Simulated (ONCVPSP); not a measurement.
**Building the ONCV potential for promethium (PBE, scalar-relativistic).**

ONCVPSP 4.0.1 was run on this input:

```
# ATOM AND REFERENCE CONFIGURATION
# atsym  z   nc   nv     iexc    psfile
  Pm 61.00   10    4        4      upf
#
#   n    l    f
    1    0    2.00
    2    0    2.00
    2    1    6.00
    3    0    2.00
    3    1    6.00
    3    2   10.00
    4    0    2.00
    4    1    6.00
    4    2   10.00
    4    3    4.00
    5    0    2.00
    5    1    6.00
    5    2    1.00
    6    0    0.50
#
# PSEUDOPOTENTIAL AND OPTIMIZATION
# lmax
    2
#
#   l,   rc,      ep,       ncon, nbas, qcut
    0    2.05    0.00    3    8    6.70
    1    2.20    0.00    3    6    5.90
    2    3.50    0.00    4    9    4.90
#
# LOCAL POTENTIAL
# lloc, lpopt,  rc(5),   dvloc0
    4    5    1.35    4.00
#
# VANDERBILT-KLEINMAN-BYLANDER PROJECTORs
# l, nproj, debl
    0    2    3.00
    1    2    2.40
    2    2    3.10
#
# MODEL CORE CHARGE
# icmod, fcfact, rcfact
    3    2.75    1.55
#
# LOG DERIVATIVE ANALYSIS
# epsh1, epsh2, depsh
   -4.00    5.00    0.02
#
# OUTPUT GRID
# rlmax, drl
    6.00    0.01
#
# TEST CONFIGURATIONS
# ncnf
    4
# nvcnf
#   n    l    f
    4
    5    0    2.00
    5    1    6.00
    5    2    1.00
    6    0    2.00
#
    4
    5    0    2.00
    5    1    6.00
    5    2    1.00
    6    0    1.00
#
    4
    5    0    2.00
    5    1    6.00
    5    2    1.00
    6    0    0.00
#
    5
    5    0    2.00
    5    1    6.00
    5    2    1.00
    6    0    0.00
    6    1    1.00
#
```

Command:

```bash
oncvpsp.x < Pm.dat > Pm.out
```

Output (shortened: citation, most of the input echo, consistency checks and plot data are left out):

```
ONCVPSP  (Optimized Norm-Conservinng Vanderbilt PSeudopotential)
scalar-relativistic version 4.0.1

#   n    l    f        energy (Ha)
    1    0    2.00    -1.6551988E+03
    2    0    2.00    -2.6961519E+02
    2    1    6.00    -2.4082089E+02
    3    0    2.00    -5.9291836E+01
    3    1    6.00    -5.0252219E+01
    3    2   10.00    -3.7866356E+01
    4    0    2.00    -1.2275012E+01
    4    1    6.00    -9.3034352E+00
    4    2   10.00    -5.1053979E+00
    4    3    4.00    -6.2767479E-01
    5    0    2.00    -2.0145085E+00
    5    1    6.00    -1.2832670E+00
    5    2    1.00    -4.3092130E-01
    6    0    0.50    -4.2555455E-01

Reference configufation results
  iterations    26
  all-electron total energy (Ha)   -1.00200547D+04

Begin loop to  construct optimized pseudo wave functions
and semi-local pseudopoentials for all angular momenta

Calculating optimized projector #   1

 for l=   0

    Fraction of norm inside rc  0.904866
    Optimizing pswf for qcut=   6.69 a_B^-1,  ecut=  22.41 Ha
    Residual kinetic energy error=  1.38D-07 Ha

    Energy error per electron        Cutoff
         Ha          eV             Ha
         0.01000     0.27211       10.86
         0.00100     0.02721       14.12
         0.00010     0.00272       16.78
         0.00001     0.00027       18.83

Calculating optimized projector #   2

 for l=   0

    Fraction of norm inside rc  0.066365
    Optimizing pswf for qcut=   6.69 a_B^-1,  ecut=  22.41 Ha
    Residual kinetic energy error=  7.50D-08 Ha

    Energy error per electron        Cutoff
         Ha          eV             Ha
         0.01000     0.27211        8.87
         0.00100     0.02721       12.87
         0.00010     0.00272       16.00
         0.00001     0.00027       18.39

   Wellstate for l =  1  n =  7
     eigenvalue =   1.1167
     asymptotic potential =   1.6167
     half-point radius =  3.9443

Calculating optimized projector #   1

 for l=   1

    Fraction of norm inside rc  0.846163
    Optimizing pswf for qcut=   5.91 a_B^-1,  ecut=  17.45 Ha
    Residual kinetic energy error=  1.90D-06 Ha

    Energy error per electron        Cutoff
         Ha          eV             Ha
         0.01000     0.27211        4.51
         0.00100     0.02721       10.28
         0.00010     0.00272       13.37
         0.00001     0.00027       15.76

Calculating optimized projector #   2

 for l=   1

    Fraction of norm inside rc  0.109929
    Optimizing pswf for qcut=   5.91 a_B^-1,  ecut=  17.45 Ha
    Residual kinetic energy error=  1.01D-05 Ha

    Energy error per electron        Cutoff
         Ha          eV             Ha
         0.01000     0.27211        5.20
         0.00100     0.02721       11.54
         0.00010     0.00272       15.03
         0.00001     0.00027       17.65

   Wellstate for l =  2  n =  9
     eigenvalue =   2.6691
     asymptotic potential =   3.1691
     half-point radius =  5.7590

Calculating optimized projector #   1

 for l=   2

    Fraction of norm inside rc  0.844020
    Optimizing pswf for qcut=   4.90 a_B^-1,  ecut=  11.99 Ha
    Residual kinetic energy error=  8.83D-09 Ha

    Energy error per electron        Cutoff
         Ha          eV             Ha
         0.01000     0.27211        5.01
         0.00100     0.02721        6.73
         0.00010     0.00272        8.21
         0.00001     0.00027        9.34

Calculating optimized projector #   2

 for l=   2

    Fraction of norm inside rc  0.176545
    Optimizing pswf for qcut=   4.90 a_B^-1,  ecut=  11.99 Ha
    Residual kinetic energy error=  1.74D-06 Ha

    Energy error per electron        Cutoff
         Ha          eV             Ha
         0.01000     0.27211        7.53
         0.00100     0.02721        9.36
         0.00010     0.00272       10.63
         0.00001     0.00027       11.56

Construct Vanderbilt / Kleinmman-Bylander projectors

B matrix Hermiticity error, ll=   0
   1   2    1.4587E-04

  Orthonormal projector coefficients  7.6203E+00  7.5345E-01

B matrix Hermiticity error, ll=   1
   1   2   -2.1530E-04

  Orthonormal projector coefficients  4.5525E+00  8.4337E-01

B matrix Hermiticity error, ll=   2
   1   2   -1.1940E-04

  Orthonormal projector coefficients  6.1654E+00  1.2248E+00

Model core correction analysis
  based on d2Exc/dn_idn_j

d2excae - all-electron derivatives

   -2.621465D-02   -2.297004D-02   -1.084989D-02   -2.711748D-03
   -2.297003D-02   -2.313916D-02   -1.513613D-02   -4.679335D-03
   -1.084933D-02   -1.513568D-02   -2.207821D-02   -1.962613D-02
   -2.710457D-03   -4.677042D-03   -1.964187D-02   -3.695417D-02

d2excps - pseudofunction derivatives with no core correction

   -3.645511D-02   -2.969505D-02   -1.261064D-02   -3.997313D-03
   -2.969602D-02   -2.728156D-02   -1.649454D-02   -5.696840D-03
   -1.261015D-02   -1.649391D-02   -2.367677D-02   -2.057902D-02
   -3.996014D-03   -5.694027D-03   -2.059672D-02   -3.824144D-02

rms 2nd derivative error    3.822541E-03

rmatch, rhocmatch    1.1626    4.1908

Teter function model core charge with specified parameters

d2excps - pseudofunction derivatives with core correction

   -2.574569D-02   -2.214830D-02   -1.080164D-02   -2.963973D-03
   -2.214835D-02   -2.171876D-02   -1.487001D-02   -4.964877D-03
   -1.080107D-02   -1.486966D-02   -2.261146D-02   -2.017087D-02
   -2.962494D-03   -4.962077D-03   -2.018820D-02   -3.785188D-02

rms 2nd derivative error    5.973645E-04

Pseudoatom total energy  -34.705136

Diagnostic tests using Vanderbilt-Kleinman-Bylander pseudopotentials
  1 or more projectors used as specified by nproj input data

   l    rcore       rmatch      e in        delta e   norm test  slope test

   0   2.0523154   2.1146281  -2.0145085   0.0000016   1.0001201   1.0001210
   0   2.0523154   2.1146281  -0.4255545   0.0000033   1.0000388   1.0000313

   1   2.2050573   2.2720076  -1.2832670   0.0000029   1.0000853   1.0000963
   1   2.2050573   2.2720076   1.1167329   0.0000623   1.0001936   1.0001936

   2   3.5161093   3.6228660  -0.4309213   0.0000000   1.0000202   1.0000249
   2   3.5161093   3.6228660   2.6690787   0.0000392   1.0001707   1.0001707

 Testing for bound ghosts
   n   l    E NL Schr. Eq   E Basis Diag.   E Cutoff

   1   0       -2.014507       -2.014502     62.66
   2   0       -0.425551       -0.396786     62.66

   2   1       -1.283264       -1.283234     31.99

   3   2       -0.430921       -0.430901     35.92

 Testing for highly-localized positive-energy ghosts
       l    <radius>/rc     E Basis Diag.   E Cutoff

       0        0.407480        3.728255     62.66  WARNING - GHOST(+)

       2        0.904323       12.688572     35.92  WARNING - GHOST(+)

Test configuration 0

   n   l     f        eae           eps        diff
   1   0  2.0000-1655.19876822
   2   0  2.0000 -269.61519394
   2   1  6.0000 -240.82088814
   3   0  2.0000  -59.29183587
   3   1  6.0000  -50.25221878
   3   2 10.0000  -37.86635599
   4   0  2.0000  -12.27501245
   4   1  6.0000   -9.30343522
   4   2 10.0000   -5.10539791
   4   3  4.0000   -0.62767479
   5   0  2.0000   -2.01450845   -2.01450681    1.64D-06
   5   1  6.0000   -1.28326705   -1.28326413    2.92D-06
   5   2  1.0000   -0.43092130   -0.43092129    1.80D-08
   6   0  0.5000   -0.42555455   -0.42555127    3.27D-06

    Total energies and differences
      AE_ref= -1.00200547D+04  AE_tst= -1.00200547D+04  dif=  0.00D+00
      PS_ref= -3.47051360D+01  PS_tst= -3.47051360D+01  dif=  2.13D-14
      PSP excitation error= -2.13D-14

Test configuration 1

   n   l     f        eae           eps        diff
   1   0  2.0000-1654.84290439
   2   0  2.0000 -269.26110382
   2   1  6.0000 -240.46668666
   3   0  2.0000  -58.93836548
   3   1  6.0000  -49.89873418
   3   2 10.0000  -37.51286866
   4   0  2.0000  -11.92151568
   4   1  6.0000   -8.94992799
   4   2 10.0000   -4.75195938
   4   3  4.0000   -0.27485249
   5   0  2.0000   -1.66153820   -1.65949001    2.05D-03
   5   1  6.0000   -0.93142581   -0.92994244    1.48D-03
   5   2  1.0000   -0.10424998   -0.10407391    1.76D-04
   6   0  2.0000   -0.14448469   -0.14481145   -3.27D-04

    Total energies and differences
      AE_ref= -1.00200547D+04  AE_tst= -1.00204763D+04  dif= -4.22D-01
      PS_ref= -3.47051360D+01  PS_tst= -3.51270771D+01  dif= -4.22D-01
      PSP excitation error=  4.30D-04

Test configuration 2

   n   l     f        eae           eps        diff
   1   0  2.0000-1655.06996378
   2   0  2.0000 -269.48710642
   2   1  6.0000 -240.69275346
   3   0  2.0000  -59.16407012
   3   1  6.0000  -50.12444639
   3   2 10.0000  -37.73857215
   4   0  2.0000  -12.14724724
   4   1  6.0000   -9.17566233
   4   2 10.0000   -4.97764671
   4   3  4.0000   -0.50024668
   5   0  2.0000   -1.88709025   -1.88616744    9.23D-04
   5   1  6.0000   -1.15658003   -1.15590696    6.73D-04
   5   2  1.0000   -0.31410398   -0.31401227    9.17D-05
   6   0  1.0000   -0.32670837   -0.32689455   -1.86D-04

    Total energies and differences
      AE_ref= -1.00200547D+04  AE_tst= -1.00202425D+04  dif= -1.88D-01
      PS_ref= -3.47051360D+01  PS_tst= -3.48930277D+01  dif= -1.88D-01
      PSP excitation error=  9.15D-05

Test configuration 3

   n   l     f        eae           eps        diff
   1   0  2.0000-1655.33676652
   2   0  2.0000 -269.75235220
   2   1  6.0000 -240.95810323
   3   0  2.0000  -59.42854944
   3   1  6.0000  -50.38894091
   3   2 10.0000  -38.00310160
   4   0  2.0000  -12.41171002
   4   1  6.0000   -9.44014395
   4   2 10.0000   -5.24208500
   4   3  4.0000   -0.76388669
   5   0  2.0000   -2.15055519   -2.15179444   -1.24D-03
   5   1  6.0000   -1.41811036   -1.41902589   -9.16D-04
   5   2  1.0000   -0.55495150   -0.55516818   -2.17D-04

    Total energies and differences
      AE_ref= -1.00200547D+04  AE_tst= -1.00198161D+04  dif=  2.39D-01
      PS_ref= -3.47051360D+01  PS_tst= -3.44665026D+01  dif=  2.39D-01
      PSP excitation error= -2.46D-05

Test configuration 4

   n   l     f        eae           eps        diff
   1   0  2.0000-1655.11306027
   2   0  2.0000 -269.52987365
   2   1  6.0000 -240.73549508
   3   0  2.0000  -59.20676258
   3   1  6.0000  -50.16713656
   3   2 10.0000  -37.78127547
   4   0  2.0000  -12.19008399
   4   1  6.0000   -9.21850359
   4   2 10.0000   -5.02047661
   4   3  4.0000   -0.54286140
   5   0  2.0000   -1.93007695   -1.92989386    1.83D-04
   5   1  6.0000   -1.19859568   -1.19842418    1.71D-04
   5   2  1.0000   -0.34754092   -0.34752251    1.84D-05
   6   1  1.0000   -0.22796563   -0.22829198   -3.26D-04

    Total energies and differences
      AE_ref= -1.00200547D+04  AE_tst= -1.00201208D+04  dif= -6.61D-02
      PS_ref= -3.47051360D+01  PS_tst= -3.47714197D+01  dif= -6.63D-02
      PSP excitation error=  1.83D-04
```

The run took about 4.4 s on one core of a shared server CPU.
